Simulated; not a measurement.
Consider the formal exchange of groups at a Zn–C bond: `[NH2][Zn][CH2]F` + `CC` → `C[CH2][Zn][NH2]` + `CF`.

Computed with an electronic-structure code on PBE0-D4/def2-TZVP structures; ΔE is electronic, products minus reactants. CCSD(T)/CBS adds triple-zeta CCSD(T) − MP2 to the extrapolated MP2 energy (def2 sets, frozen cores). This one scheme is used for every species. Functionals use def2-TZVPP. Scalar relativity is left out up to krypton. Each species was taken in one conformer, which may not be the lowest.

```json
{"level": "CAM-B3LYP-D4", "ΔE (eV)": "-0.01"}
{"level": "revPBE", "ΔE (eV)": "0.01"}
{"level": "BHLYP", "ΔE (eV)": "-0.01"}
{"level": "CAM-B3LYP", "ΔE (eV)": "0.01"}
{"level": "RPA@PBE/def2-TZVPP", "ΔE (eV)": "-0.07"}
{"level": "MP2/def2-SVP", "ΔE (eV)": "-0.12"}
{"level": "CCSD(T)/def2-TZVPP", "ΔE (eV)": "-0.07"}
{"level": "HF/def2-QZVPP", "ΔE (eV)": "-0.02"}
```

(1) What does CCSD(T)/CBS give? (Estimate.)

(2) What do rigid-rotor, harmonic-oscillator terms from PBE0-D4/def2-TZVP frequencies (298.15 K, 1 bar) make of the CCSD(T)/CBS value? (An estimate is asked.)

Largest T1 diagnostic among the species: 0.015.

Answers

(1) Computed: -0.06 eV. The listed levels differ from it by 0.05, 0.07, 0.05, 0.07, -0.01, -0.06, -0.01, 0.04 eV.

(2) The program gave: ΔZPE = 0.00 eV, ΔH = -0.05 eV, ΔS = 7 J/(mol·K), ΔG = -0.07 eV.

Leaving LDA and LC-ωPBE aside and taking each functional with its dispersion term where it has one, the values, not all of them listed here, spread over 0.07 eV, from PBE-QIDH to BLYP-D4. From BLYP to BHLYP (50 % exact exchange), in def2-TZVPP and without D4, ΔE moves by −0.04 eV.

Wall times of runs on species here (5 to 11 atoms): CCSD(T)/def2-SVP single point (2 runs), 0.25 to 0.5 s each on 2 threads; CAM-B3LYP-D4/def2-TZVPP single point (4 runs), 0.65 to 4.1 s each on 2 to 4 threads; CCSD(T)/def2-TZVPP single point (2 runs), 1.5 to 6 s each on 2 threads; CCSD(T)/def2-QZVPP single point (2 runs), 16 s to 4.8 min each on 2 threads. They ran on Arm Neoverse V1 or Arm Neoverse V2 (where recorded). Some hosts were shared, so the times are rough. The program was a development build.
